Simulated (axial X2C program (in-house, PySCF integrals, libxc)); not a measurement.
**Worked dissociation energy of NbAt⁻: PBE0, spin-free**

All values were computed with an axial X2C code built on PySCF integrals. Spin-free means the one-electron spin-free X2C Hamiltonian. Basis: At dyall-av2z [11s13p10d5f], Nb dyall-av2z [10s11p8d2f] (cores contracted in-house); Gaussian nuclei, density fitting, unrestricted open shells. Masses: At 209.987 u, Nb 92.906 u.

Molecular state: M_S = 5/2, Λ = 0 (beyond evenly filled blocks: σα, π+α, π-α, δ+α, δ-α).

| Quantity | Value |
| --- | --- |
| E(At-) (2M_S = 0, M_L = 0) | -22873.762798 hartree |
| E(Nb) (2M_S = 5, M_L = 0) | -3819.062655 hartree |
| E(NbAt⁻) at Re | -26692.875124 hartree |
| ωe | 130.0 cm⁻¹ |
| ωexe | 0.445 cm⁻¹ |

Task: Work out De and D0.

Result: De = -22873.762798 + (-3819.062655) − (-26692.875124) = 0.04967 hartree = 1.352 eV. The zero-point energy is ωe/2 − ωexe/4 = 65 cm⁻¹ = 0.008 eV, so D0 = 1.344 eV.

Occupations by symmetry block were frozen at the best pattern of an incomplete PBE0 search. Dissociation energies refer to the lowest single-determinant-based atoms at the same level and basis. PBE0 can misorder states that lie within some tenths of an eV, so this need not be the ground state of the molecule. The nearest other spin-free determinant of the search, M_S = 5/2, Λ = 1, lies 0.27 eV up at the distance of the search. The highest occupied level of some functionals is positive through self-interaction error; at Hartree–Fock it is bound.

Each atomic determinant is the lowest at this level and need not be a pure term. Totals compare only within one Hamiltonian and basis.

Run time: the calculation behind this (2 atoms in its input) took 16 s (wall time) on one thread of Arm Neoverse N1. The host was shared with other jobs.
